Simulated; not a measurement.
`C[SiH](F)[SiH2]F` + HBr → `F[SiH2][SiH](F)Br` + CH₄ at 298.15 K and 1 bar (ligand exchange at the Si–C bond).

Gas-phase electronic energies from the program, PBE0-D4/def2-TZVP geometries. CCSD(T)/CBS is the MP2 limit (def2-TZVPP, def2-QZVPP) plus CCSD(T) − MP2 in def2-TZVPP, frozen cores. This one scheme is used for every species. For Br outer-core shells are correlated without core-valence functions, which leaves a few kJ/mol of doubt a bond. Scalar relativity is left out up to krypton. Each species was taken in one conformer, which may not be the lowest.

| species | CCSD(T)/CBS energy (Eh) | H − E (kJ/mol) | S (J/(mol·K)) |
| --- | --- | --- | --- |
| `C[SiH](F)[SiH2]F` | -819.53717 | 203.6 | 373.5 |
| HBr | -2573.91920 | 24.6 | 198.6 |
| `F[SiH2][SiH](F)Br` | -3353.03256 | 109.7 | 379.1 |
| CH₄ | -40.46206 | 127.4 | 186.2 |

H − E and S are ideal-gas, rigid-rotor, harmonic terms from PBE0-D4/def2-TZVP, for one conformer and one mirror image of each species. 1 Eh = 2625.50 kJ/mol, R = 8.31446 J/(mol·K).

Problem. By hand: ΔE, ΔH, ΔS and ΔG.

Solution. ΔE = (-3353.03256) + (-40.46206) − (-819.53717) − (-2573.91920) = -0.03825 Eh = -100.4 kJ/mol. Δ(H − E) = 109.7 + 127.4 − 203.6 − 24.6 = 8.9, so ΔH = -91.5 kJ/mol. ΔS = 379.1 + 186.2 − 373.5 − 198.6 = -6.8 J/(mol·K). ΔG = -91.5 − 298.15 × (-6.8)/1000 = -89.5 kJ/mol.

Problem. By hand: the equilibrium constant, and the temperature at which ΔG would vanish if ΔH and ΔS stayed fixed.

Solution. log₁₀ K = −ΔG/(RT ln 10) = 15.7. ΔG = 0 at ΔH/ΔS = 13456 K, far beyond where these terms or the molecules hold.

The number of gas molecules stays the same, so ΔS is small and ΔH decides. A doubt of 5 kJ/mol in ΔE shifts log₁₀ K by 0.9 here. Other conformers and mirror images would add mixing entropy, several J/(mol·K) or more a flexible species. Modes under 60 cm⁻¹, often nearly free rotors, make the harmonic entropy too high. These are equilibria of isolated gas molecules and say nothing of rates. Largest T1 diagnostic: 0.012 (customary marks: 0.02 for closed shells, 0.045 for open ones).

Wall-clock times of runs on species here (2 to 11 atoms): PBE0-D4/def2-TZVPP single point (4 runs), 0.25 to 2.9 s each on 2 to 4 threads; CCSD(T)/def2-QZVPP single point (2 runs), 4.8 to 6.5 s each on 2 threads; PBE0-D4/def2-TZVP relaxation (4 runs), 0.85 to 21 s each on 2 to 4 threads; MP2/def2-QZVPP single point (2 runs), 7 to 20 s each on 4 threads; CCSD(T)/def2-TZVPP single point (4 runs), 0.55 s to 2.7 min each on 2 to 4 threads; PBE0-D4/def2-TZVP vibrational analysis (4 runs), 1.7 s to 2.2 min each on 2 to 4 threads. They ran on various AMD EPYC and Arm Neoverse processors (where recorded). Some hosts were shared, so the times are rough. The program was a development build.
